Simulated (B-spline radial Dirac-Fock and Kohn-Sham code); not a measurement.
# How the binding energies of Md⁴²⁺ add up

System: mendelevium as Md⁴²⁺ in the configuration [Kr] 4d10 4f13; nuclear rms radius 5.8921 fm (A = 258).

Calculated with a radial B-spline solver, using ΔSCF Dirac-Fock with Breit, self-energy and vacuum polarisation, finite nucleus, configuration average. The model has no electron correlation. Energies are counted from the vacuum level.

All terms are in eV, carry their sign (relaxation lowers the binding energy) and add up to the binding energy; ⟨r⟩ is the mean radius of the orbital in the initial state.

```
subshell  −ε (Koopmans)  relaxation    Gaunt  retardation      QED  binding energy  ⟨r⟩ (bohr)
      1s       148270.8      -91.58  -739.54        71.82  -359.13        147152.4       0.012
      2s        30196.4      -46.78   -95.71         7.78   -63.50         29998.1       0.049
   2p1/2        29252.2      -53.17  -159.56        13.83    -8.34         29044.9       0.039
   2p3/2        23081.3      -45.19   -95.69        24.07    -9.10         22955.4       0.050
      3s         9057.0      -20.00   -20.78         1.85   -14.99          9003.0       0.127
   3p1/2         8625.3      -21.69   -33.62         2.39    -2.50          8569.8       0.119
   3p3/2         7148.4      -17.76   -19.89         5.21    -2.65          7113.3       0.139
   3d3/2         6486.9      -21.33   -15.50         1.67     0.83          6452.6       0.119
   3d5/2         6206.6      -20.08   -11.28         1.81     0.17          6177.2       0.125
      4s         3520.0       -4.29    -6.00         0.60    -4.31          3506.0       0.271
   4p1/2         3318.2       -4.56    -9.32         0.70    -0.69          3304.4       0.267
   4p3/2         2895.7       -3.25    -5.31         1.49    -0.76          2887.9       0.302
   4d3/2         2580.0       -3.68    -3.71         0.41     0.20          2573.2       0.293
   4d5/2         2503.3       -3.29    -2.61         0.47     0.02          2497.9       0.303
      4f         2083.8       -4.09    -0.93         0.09     0.16          2079.0       0.286
```

For the deepest level, K (1s), the Breit terms make up -0.454 % of the binding energy, QED -0.244 % and orbital relaxation -0.062 %.

Spin-orbit splittings: 2p 6089.6 eV, 3p 1456.5 eV, 3d 275.4 eV, 4p 416.5 eV, 4d 75.37 eV.

Going to the tabulated ground configuration of the next ion removes an electron from N6,7 (4f), computed at 2079.0 eV. NIST lists 1930 ± 100 eV as the ionisation energy of this species (theoretical), -149.04 eV from the computed value. Where a p, d or f shell is open in either ion the computed value averages over both j values and all terms, while the table refers to the lowest levels; that difference holds spin-orbit splitting (largest in heavy or highly charged ions), term energies where several electrons share open shells, and correlation, and it can reach 10 % or more.
